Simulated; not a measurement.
Reactions of `NCC[SiH2]N`.

Calculated with an electronic-structure code (gas phase, PBE0-D4/def2-TZVP geometries, no zero-point term in ΔE). CBS: MP2 limit from def2 TZ/QZ plus the TZ coupled-cluster correction, frozen cores. This one scheme is used for every species. DFT in def2-TZVPP. For Ge, Se outer-core shells are correlated without core-valence functions, which leaves a few kJ/mol of doubt a bond. Scalar relativity is left out up to krypton. Each species was taken in one conformer, which may not be the lowest. Close contacts that the SMILES don't draw, and that count in the energies: Cl···B 2.15 Å in `BC(F)Cl`; Cl···B 2.10 Å in `BC(F)(Cl)[SiH2]N`.

```json
{"reaction": "`NCC[SiH2]N` + `Cl[CH2][GeH3]` → `N[SiH2]CCl` + `NC[CH2][GeH3]`", "CCSD(T)/CBS(def2) (eV)": "-0.09"}
{"reaction": "`NCC[SiH2]N` + `CCF` → `N[SiH2]CCF` + `CCN`", "CCSD(T)/CBS(def2) (eV)": "?"}
{"reaction": "`NCC[SiH2]N` + `[SiH3]S` → `N[SiH2]CS[SiH3]` + CH₃NH₂", "CCSD(T)/CBS(def2) (eV)": "?"}
{"reaction": "`NCC[SiH2]N` + `N[SiH](N)Cl` → `N[SiH2]N[SiH](N)Cl` + `CCN`", "CCSD(T)/CBS(def2) (eV)": "-0.86"}
{"reaction": "`NCC[SiH2]N` + `[SiH3][SeH]` → `N[SiH2][Se][SiH3]` + `CCN`", "CCSD(T)/CBS(def2) (eV)": "-0.89"}
{"reaction": "`NCC[SiH2]N` + `N[SiH2]SS` → `N[SiH2]S[SiH2]N` + `NCCS`", "CCSD(T)/CBS(def2) (eV)": "-0.82"}
{"reaction": "`NCC[SiH2]N` + GeH₄ → `NC[CH2][GeH3]` + `N[SiH3]`", "CCSD(T)/CBS(def2) (eV)": "0.12"}
{"reaction": "`NCC[SiH2]N` + `BC(F)Cl` → `BC(F)(Cl)[SiH2]N` + `CCN`", "CCSD(T)/CBS(def2) (eV)": "-0.07"}
{"reaction": "`NCC[SiH2]N` + H₂ → `CCN` + `N[SiH3]`", "CCSD(T)/CBS(def2) (eV)": "-0.24"}
{"reaction": "`NCC[SiH2]N` + `NCN` → `NCNCN` + `C[SiH2]N`", "CCSD(T)/CBS(def2) (eV)": "?"}
```

Fill in the missing values. (Estimate.)

The program gave: `NCC[SiH2]N` + `CCF` → `N[SiH2]CCF` + `CCN`: -0.01 eV; `NCC[SiH2]N` + `[SiH3]S` → `N[SiH2]CS[SiH3]` + CH₃NH₂: +0.11 eV; `NCC[SiH2]N` + `NCN` → `NCNCN` + `C[SiH2]N`: +0.03 eV.

Largest T1 diagnostic: 0.013, for `BC(F)(Cl)[SiH2]N`.

Wall times of runs on species here (2 to 15 atoms): PBE0-D4/def2-TZVPP single point (25 runs), 0.05 to 5.5 s each on 2 to 4 threads, plus one NVIDIA H100 GPU for 4 of the runs; PBE0-D4/def2-TZVP vibrational analysis (17 runs), 0.15 s to 3.4 min each on 2 to 4 threads. They ran on various AMD EPYC, Arm Neoverse and Intel Xeon processors (where recorded). Some hosts and some GPUs were shared with other jobs. The program was a development build.
